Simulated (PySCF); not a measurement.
The PySCF input:
```python
from pyscf import gto, scf, mp

mol = gto.Mole()
mol.atom = '''
    Si    2.83461385    1.25195353    0.15657898
    Si    0.53900013    1.02013921   -0.26201316
    Si   -0.49651089   -1.04956433    0.29799464
    Si   -2.78636479   -1.18456901   -0.18558529
    H     3.97886366    0.89278979   -0.69174894
    H     3.52868290    1.70097586    1.37080181
    H     0.06035323    2.22265767    0.45077226
    H     0.53083379    1.40513357   -1.68862991
    H     0.39831523   -1.99542199   -0.39136990
    H    -0.09362012   -1.18085375    1.70887554
    H    -3.46366779   -0.17295302    0.62514616
    H    -2.94569849   -0.87637514   -1.60702807
    H    -3.26439882   -2.52738476    0.12552856
'''
mol.basis = '6-31g*'
mol.charge = 1
mol.verbose = 4
mol.build()

mf = scf.RHF(mol)
mf.kernel()

pt = mp.MP2(mf, frozen=20)
pt.kernel()
print('E(MP2) = %.10f' % pt.e_tot)
```

### Question
Predict the SCF-reference HOMO energy from MP2/6-31G* (PySCF).

### Answer
-14.81 eV

### Question
Predict the total energy from MP2/6-31G*.

### Answer
-1160.8893 Eh

### Question
Give the number of basis functions at the level MP2/6-31G*.

### Answer
90

### Question
Give the SCF-reference Mulliken (on the basis functions themselves) charges in atom order at the level MP2/6-31G*.

### Answer
Si1 0.69, Si2 0.20, Si3 0.23, Si4 0.49, H5 -0.02, H6 -0.02, H7 -0.06, H8 -0.06, H9 -0.09, H10 -0.09, H11 -0.09, H12 -0.10, H13 -0.08

### Question
Predict the nuclear repulsion energy from MP2/6-31G*.

### Answer
301.1485 Eh
